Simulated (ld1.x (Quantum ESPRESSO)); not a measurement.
**potassium (K): PAW pseudisation with PBE, fully relativistic reference atom.**

ld1.x (Quantum ESPRESSO) 7.5 was run on this input:

```
&input
   title='K', zed=19., rel=2, dft='PBE', iswitch=3,
   config='[Ar] 3d-2 4s1 4p0', rel_dist='average',
   nld=5, rlderiv=2.25, eminld=-5.0, emaxld=5.0, deld=0.02
 /
 &inputp
   pseudotype=3, lpaw=.true., tm=.true., lloc=-1, rcloc=0.45,
   nlcc=.true., new_core_ps=.true.,
   which_augfun='PSQ', rmatch_augfun_nc=.true.,
   file_pseudopw='K.UPF', file_wfcaegen='ae.wfc', file_wfcncgen='nc.wfc', file_beta='beta', file_chi='chi', file_wfcusgen='us.wfc'
 /
5
3S  1  0   2.00   0.00  1.85  2.05  0.0
4S  2  0   1.00   0.00  1.85  2.05  0.0
3P  2  1   6.00   0.00  0.30  0.35  0.0
4P  3  1   0.00   0.00  0.30  0.35  0.0
3D  3  2  -2.00   0.05  1.65  1.80  0.0
 &test
   configts(1)='3s2 3p6 4s1 4p0'
 /
```

Command:

```bash
ld1.x < K.in > K.out
```

The program printed (shortened: banner, matrices, multipoles, cross overlaps and the repeated all-electron block are left out):

```
[... start of the log left out ...]
      Computing core charge for nlcc:

       r > 0.66 : true rho core
      Core charge pseudized with two Bessel functions
      Integrated core pseudo-charge :   5.67

     Fully relativistic calculation: |psi|^2

     Wfc 3S LC norm =  0.99986442 SC norm =  0.00013482 missing  0.00000076
     Speed at rcutus      0.474 a.u.,  v/c =  0.003461,  (v/c)^2 = -0.00001198

     Wfc 4S LC norm =  0.99999040 SC norm =  0.00000839 missing  0.00000121
     Speed at rcutus      0.197 a.u.,  v/c =  0.001440,  (v/c)^2 =  0.00000207

     Wfc 3P LC norm =  0.99989173 SC norm =  0.00010792 missing  0.00000035
     Speed at rcutus      1.620 a.u.,  v/c =  0.011823,  (v/c)^2 =  0.00013977

     Wfc 3P LC norm =  0.99989281 SC norm =  0.00010504 missing  0.00000215
     Speed at rcutus      1.651 a.u.,  v/c =  0.012046,  (v/c)^2 =  0.00014511

     Wfc 4P LC norm =  0.99999529 SC norm =  0.00000345 missing  0.00000126
     Speed at rcutus      0.256 a.u.,  v/c =  0.001871,  (v/c)^2 =  0.00000350

     Wfc 4P LC norm =  0.99999532 SC norm =  0.00000316 missing  0.00000152
     Speed at rcutus      0.262 a.u.,  v/c =  0.001915,  (v/c)^2 =  0.00000367
      Wfc-us  3S rcutus= 2.025  Estimated cut-off energy=    13.01 Ry
      Wfc-us  4S rcutus= 2.025  Estimated cut-off energy=    26.28 Ry
      Wfc-us  3P rcutus= 0.352  Estimated cut-off energy=   704.26 Ry
      l=   1 integral=    0.000003561 r(ikk)     0.480975484

 %%%%%%%%%%%%%%%%%%%%%%%%%%%%%%%%%%%%%%%%%%%%%%%%%%%%%%%%%%%%%%%%%%%%%%%%%%%%%%
     Error in routine compute_chi (1):
     chi too large beyond r_c
 %%%%%%%%%%%%%%%%%%%%%%%%%%%%%%%%%%%%%%%%%%%%%%%%%%%%%%%%%%%%%%%%%%%%%%%%%%%%%%

     stopping ...
```

The run stopped because the function χ = (ε − T − V_loc)φ does not vanish beyond the cutoff radius.

The run took about 0.66 s on one core of a shared server CPU.
